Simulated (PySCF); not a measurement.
## Computed properties of B(F)(Me)2(OH2) (C₂H₈BFO), SMILES CB(C)F.O (of its parts, which are bonded in the computed structure), neutral, multiplicity 1

B(F)(Me)2(OH2) (C₂H₈BFO), SMILES B(F)(C)C.O (of its parts, which are bonded in the computed structure), neutral, multiplicity 1. The structure is a stationary point at B3LYP-D3(BJ)/def2-SVP. The structure was generated by enumeration; whether it is a known compound was not checked. One conformer was computed; it need not be the lowest. All values are computed for the isolated molecule unless a solvent is named; none is compared with measurement here.

**Structure.** The optimised structure has Cs symmetry. All 33 harmonic modes at B3LYP-D3(BJ)/def2-SVP (PySCF) are real, so it is a minimum. With heavy atoms numbered as in [B:1]([F:2])([CH3:3])[CH3:7].[OH2:11], the shortest bond drawn there is B1–F2 at 1.384 Å and the longest B1–C3 at 1.589 Å; the dative B1–O11 bond, which the SMILES leaves out, is not counted.

**Vibrations.** The strongest infrared lines (harmonic, unscaled, degenerate partners summed) lie at 617 cm⁻¹ (179 km/mol, H 71 %, O 18 %), 1218 cm⁻¹ (166 km/mol, B 60 %, H 23 %, F 12 %), 1348 cm⁻¹ (134 km/mol, H 54 %, C 31 %, B 15 %). The softest mode is at 55 cm⁻¹ and the zero-point energy is 65.7 kcal/mol.

**Electronic structure.** r2SCAN/def2-TZVP (PySCF) places the frontier levels at -6.80 and -0.11 eV, a gap of 6.69 eV, and gives a dipole moment of 2.94 D and a mean polarisability of 48.2 bohr³. PBE/def2-TZVP (PySCF) at the same geometry gives -6.49 and -0.85 eV, so its gap is 1.05 eV narrower. An orbital gap is neither the optical nor the fundamental gap.

**Excitations.** TDA-PBE0/def2-SVPD (PySCF) has S1 at 6.63 eV (187 nm, f = 0.017, weak); the most intense of the 10 singlets computed lies at 7.92 eV (f = 0.08). T1 (TDA) is at 6.55 eV, 0.08 eV under S1. TDA-PBE/def2-SVPD (PySCF) puts S1 at 5.45 eV. No vertical singlet excitation falls in the visible range (under 3.1 eV).

**NMR.** GIAO shifts at PBE0/pcSseg-1 (PySCF) (non-relativistic, atoms alike by connectivity averaged): ¹³C at 7.4 ppm against TMS; ¹H from 0.4 to 2.5 ppm against TMS; ¹⁹F at -125.5 ppm against CFCl3; ¹¹B at 17.3 ppm against BF3.
